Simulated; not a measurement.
Fm81+, 19 electrons, occupied as [Ar] 3d1.

Method: scalar-relativistic Kohn-Sham, BLYP, spin-polarised, spherical densities, finite nucleus; open shells are filled with parallel spins first (spin-orbit coupling, left out, can overturn this in heavy ions); Fermi nuclear charge, rms radius 5.89 fm (estimated from 0.836 A^(1/3) + 0.57 fm); computed with a radial shooting solver on a logarithmic mesh with Libxc functionals.

Energy parts (eV):
total: -716852.47
kinetic: 919429.29
electron-nucleus: -1692658.39
Hartree: 63918.96
exchange-correlation: -7542.34

Orbitals (lengths in bohr, moments of r in powers of bohr):
| orbital | occ. | eigenvalue (eV) | <r> |
|---|---|---|---|
| 1s up | 1 | -149914.5 | 0.01200 |
| 1s down | 1 | -149914.4 | 0.01200 |
| 2s up | 1 | -34720.03 | 0.05001 |
| 2s down | 1 | -34712.47 | 0.05000 |
| 2p up | 3 | -29328.29 | 0.04769 |
| 2p down | 3 | -29321.48 | 0.04767 |
| 3s up | 1 | -13515.35 | 0.1240 |
| 3s down | 1 | -13504.67 | 0.1240 |
| 3p up | 3 | -11987.29 | 0.1277 |
| 3p down | 3 | -11977.15 | 0.1278 |
| 3d up | 1 | -11019.11 | 0.1147 |
| 3d down | 0 | -11006.33 | 0.1148 |
| 4s up | 0 | -7041.996 | 0.2375 |
| 4s down | 0 | -7037.388 | 0.2376 |
| 4p up | 0 | -6442.932 | 0.2483 |
| 4p down | 0 | -6438.674 | 0.2484 |

The highest occupied level is 3d up at -11019.1 eV. Spin moment in Bohr magnetons: 1. For comparison, the ionisation energy in NIST's Atomic Spectra Database is 11280 eV (theoretical). In exact Kohn-Sham theory the highest level is minus the ionisation energy, but local and semilocal functionals leave it too shallow, through self-interaction and a potential that decays too fast; potentials with the right tail come closer.

The run behind this took 0.19 s (wall time) on one thread (processor not recorded).
